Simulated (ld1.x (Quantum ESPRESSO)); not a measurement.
## Cutoff test, actinium (Ac), TM

Ac (Z = 89), norm-conserving Troullier–Martins (Kleinman–Bylander form), made with ld1.x (Quantum ESPRESSO) 7.5 (PBEsol, scalar-relativistic). Core [Xe] 4f14 5d10, reference 6s2 6p6 6d2 7s1 7p0. Waves: 6s (bound): rc 2.45 bohr; 6d (bound): rc 2.65 bohr; 5f channel at -0.15 Ry: rc 2.15 bohr; 6p (bound): rc 2.35 bohr. Local part: the p channel. Core correction: none.

Occupied shells without a wave of their own: 7s. They enter only through the test configuration that unscreens the potential.

The pseudo-atom Hamiltonian at the reference potential is diagonalised in spherical Bessel functions j_l(qr) that vanish at 20 bohr, with q² up to the cutoff. All-electron valence levels (Ry): 6s -2.9274, 7s -0.2698, 6d -0.1364, 6p -1.4267, 7p -0.0763.

How do the lowest levels (Ry) of each channel move with the cutoff, and are there ghosts?

| cutoff (Ry) | s #1 | s #2 | s #3 | d #1 | d #2 | f #1 | p #1 | p #2 | p #3 | Σ f·Δε (mRy) |
| --- | --- | --- | --- | --- | --- | --- | --- | --- | --- | --- |
| 8 | -2.8632 | -0.2930 | -0.0045 | -0.1358 | 0.0460 | 0.0864 | -1.3914 | -0.0756 | 0.0490 | 351.6 |
| 12 | -2.9156 | -0.2993 | -0.0054 | -0.1360 | 0.0459 | 0.0863 | -1.4050 | -0.0761 | 0.0489 | 158.6 |
| 15 | -2.9213 | -0.3015 | -0.0058 | -0.1362 | 0.0459 | 0.0863 | -1.4196 | -0.0771 | 0.0485 | 57.1 |
| 21 | -2.9230 | -0.3025 | -0.0060 | -0.1364 | 0.0459 | 0.0862 | -1.4254 | -0.0777 | 0.0482 | 17.5 |
| 25 | -2.9249 | -0.3025 | -0.0060 | -0.1364 | 0.0459 | 0.0860 | -1.4255 | -0.0777 | 0.0482 | 13.0 |
| 35 | -2.9272 | -0.3029 | -0.0060 | -0.1364 | 0.0459 | 0.0838 | -1.4265 | -0.0778 | 0.0482 | 1.7 |
| 40 | -2.9273 | -0.3029 | -0.0060 | -0.1364 | 0.0459 | 0.0798 | -1.4266 | -0.0778 | 0.0482 | 0.8 |
| 50 | -2.9274 | -0.3029 | -0.0060 | -0.1364 | 0.0459 | 0.0555 | -1.4267 | -0.0778 | 0.0482 | 0.2 |
| 400 | -2.9274 | -0.3029 | -0.0060 | -0.1364 | 0.0459 | 0.0484 | -1.4267 | -0.0778 | 0.0482 | 0.0 |

Result: no extra level below or beside the all-electron valence levels (s, d, f, p tested); 10 mRy is reached at 30 Ry and 1 mRy at 40 Ry.

The potential misses its own reference levels by up to 0.5 eV. 2 of 7 tests not solved or not reliable.

Time and hardware: the calculation behind this took 6.8 s of wall time on one thread (processor not recorded).
